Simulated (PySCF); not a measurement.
**Peak assignment**

Geometry:
```csv
atom,x (Å),y (Å),z (Å)
C1,2.519,0.659,-0.124
C2,1.514,-0.476,-0.158
O3,1.748,-1.566,-0.630
N4,0.387,-0.191,0.546
C5,-0.807,0.051,0.243
C6,-1.302,0.213,-1.163
C7,-1.815,0.227,1.332
H8,2.055,1.586,-0.452
H9,2.867,0.791,0.898
H10,3.361,0.411,-0.764
H11,-2.142,-0.457,-1.334
H12,-1.652,1.233,-1.320
H13,-0.516,-0.013,-1.878
H14,-2.272,1.213,1.265
H15,-2.605,-0.514,1.222
H16,-1.347,0.109,2.304
```

Computational details: geometry from GFN2-xTB, PBE0/pcSseg-1 with gauge-including orbitals, in PySCF 2.14 (fast rotation and ring inversion assumed for equivalent nuclei, in vacuum, a single conformation, non-relativistic).

Chemical shifts δ = σref − σ; TMS for $^{13}$C, $^{1}$H, all at this level.

Task: Assign these signals to the numbered atoms. $^{13}$C{$^{1}$H} NMR (computed): δ 179.5 (C), 164.7 (C), 29.6 (CH3), 27.2 (CH3), 24.6 (CH3).

Result: 
```tsv
δ (ppm)	atoms	environment	reason
179.5	C2	amide carbonyl carbon	it is a carbonyl in resonance with an O or N lone pair, the region of acids, esters and amides
164.7	C5	C=N carbon	–
29.6	C7	methyl carbon	aliphatic region, no heteroatom directly attached
27.2	C1	methyl carbon α to a carbonyl	the adjacent C=O deshields it moderately
24.6	C6	methyl carbon	saturated and bonded to C and H only
```

Task: Assign these signals to the numbered atoms. $^{1}$H NMR (500 MHz, computed): δ 2.07 (s, 3H), 2.01 (s, 3H), 1.93 (s, 3H).

Result: 
2.07 → H8/H9/H10, hydrogen on a methyl carbon α to a carbonyl: α to C=O
2.01 → H14/H15/H16, hydrogen on a methyl carbon
1.93 → H11/H12/H13, hydrogen on a methyl carbon

H8/H9/H10 and H14/H15/H16; H14/H15/H16 and H11/H12/H13 lie closer than the usual error of such a calculation, so a measured spectrum could show them in the other order.

Shifts are as computed. Against solution values, carbons near 30 ppm lie about +3 ppm off and those near 130 ppm about +5 ppm. Of 1211 compounds with measured shifts, 218 miss one by over three times the rms of a fit or turn the order of signals round; such compounds aren't used in these exercises. No couplings were computed; multiplicities are counted from neighbouring protons, with m where these are inequivalent, close in shift, in a saturated or five-membered ring or joined by F or P, and br s for small geminal =CH2 splittings.

Run time: the PBE0/pcSseg-1 NMR shielding run behind this (16 atoms in its input) took 20 s (wall time) on one thread of Arm Neoverse V2, with a peak memory of 0.74 GiB. The host was shared, so the time is rough.
